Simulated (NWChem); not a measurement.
```
                     SMILES    formula  geometry optimised at
-  ------------------------  ---------  ---------------------
A  [NH2][Ge]([F])([Cl])[Cl]  GeNH2Cl2F    PBE-D3(BJ)/def2-SVP
B               CO[SiH](N)O   CH7NO2Si          PBE0/def2-SVP
C               [OH][Be][F]      BeHOF    PBE-D3(BJ)/def2-SVP
D          F[C]([InH2])(F)F    CH2F3In          PBE0/def2-SVP
```

**Question.** Rank by dipole moment, lowest first, as NWChem gives it at LDA (Slater exchange, VWN5)/def2-SVP; def2 core potentials past Kr. Flexible species stand in one conformer each, which need not be the lowest.

**Answer.** B (0.85 D), D (1.96 D), C (2.38 D), A (3.09 D)
